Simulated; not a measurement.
The berkelium ion Bk3+, 94 electrons, occupied as [Hg] 5f9 6p5 (not the ground configuration).

All-electron calculation, scalar-relativistic Kohn-Sham, SCAN, spin-polarised, spherical densities, finite nucleus; open shells are filled with parallel spins first (spin-orbit coupling, left out, can overturn this in heavy ions); meta-GGA in the generalised Kohn-Sham scheme; Fermi nuclear charge, rms radius 5.82 fm (estimated from 0.836 A^(1/3) + 0.57 fm). Program: a radial shooting solver on a logarithmic mesh with Libxc functionals.

Energy parts (hartree):
| part | energy |
|---|---|
| total | -32050.7479 |
| kinetic | 38548.0362 |
| electron-nucleus | -81827.9732 |
| Hartree | 11749.9514 |
| exchange-correlation | -520.7622 |

Orbitals (lengths in bohr, moments of r in powers of bohr; <r^-3> diverges for s and p1/2):
| orbital | occ. | eigenvalue (hartree) | <r> | <r^2> | <r^-3> |
|---|---|---|---|---|---|
| 1s up | 1 | -4859.117 | 0.01260 | 0.0002247 | - |
| 1s down | 1 | -4859.116 | 0.01260 | 0.0002247 | - |
| 2s up | 1 | -929.6741 | 0.05282 | 0.003330 | - |
| 2s down | 1 | -929.6713 | 0.05282 | 0.003330 | - |
| 2p up | 3 | -757.4988 | 0.04999 | 0.003068 | 59730 |
| 2p down | 3 | -757.4957 | 0.04999 | 0.003068 | 59740 |
| 3s up | 1 | -240.0275 | 0.1364 | 0.02133 | - |
| 3s down | 1 | -240.0062 | 0.1364 | 0.02133 | - |
| 3p up | 3 | -192.6582 | 0.1419 | 0.02339 | 14810 |
| 3p down | 3 | -192.6337 | 0.1419 | 0.02339 | 14810 |
| 3d up | 5 | -154.6868 | 0.1295 | 0.01960 | 1560 |
| 3d down | 5 | -154.6644 | 0.1295 | 0.01960 | 1560 |
| 4s up | 1 | -64.05108 | 0.2937 | 0.09729 | - |
| 4s down | 1 | -64.03272 | 0.2937 | 0.09730 | - |
| 4p up | 3 | -48.56141 | 0.3184 | 0.1151 | 4006 |
| 4p down | 3 | -48.54531 | 0.3184 | 0.1151 | 4005 |
| 4d up | 5 | -34.04174 | 0.3297 | 0.1250 | 389.5 |
| 4d down | 5 | -34.02178 | 0.3297 | 0.1249 | 389.4 |
| 4f up | 7 | -19.13275 | 0.3216 | 0.1204 | 88.79 |
| 4f down | 7 | -19.10151 | 0.3215 | 0.1203 | 88.80 |
| 5s up | 1 | -15.32607 | 0.6026 | 0.4055 | - |
| 5s down | 1 | -15.24622 | 0.6019 | 0.4047 | - |
| 5p up | 3 | -10.44288 | 0.6797 | 0.5179 | 993.7 |
| 5p down | 3 | -10.34427 | 0.6792 | 0.5176 | 998.6 |
| 5d up | 5 | -5.55963 | 0.7884 | 0.7053 | 80.98 |
| 5d down | 5 | -5.44400 | 0.7888 | 0.7068 | 81.27 |
| 5f up | 7 | -1.15977 | 1.175 | 1.669 | 9.226 |
| 5f down | 2 | -1.03211 | 1.196 | 1.747 | 9.083 |
| 6s up | 1 | -3.01653 | 1.328 | 1.967 | - |
| 6s down | 1 | -2.93644 | 1.327 | 1.967 | - |
| 6p up | 3 | -1.88091 | 1.635 | 2.991 | 153.3 |
| 6p down | 2 | -1.78843 | 1.647 | 3.044 | 154.2 |

The highest occupied level is 5f down at -28.085 eV. Spin moment in Bohr magnetons: 6. The electron density at the nucleus is 1.054e+07 e/bohr^3 (large components only). The density falls to 0.001 e/bohr^3 at r = 3.42 bohr. Summed over all electrons, <r^2> = 49.38 bohr^2, which gives a Langevin (diamagnetic) susceptibility term of -39.1 x 10^-6 cm^3/mol.

Empty levels of this run are not shown, since the potential may be unsettled where no density lies.

The run behind this took 0.33 s of wall time on one thread (processor not recorded).
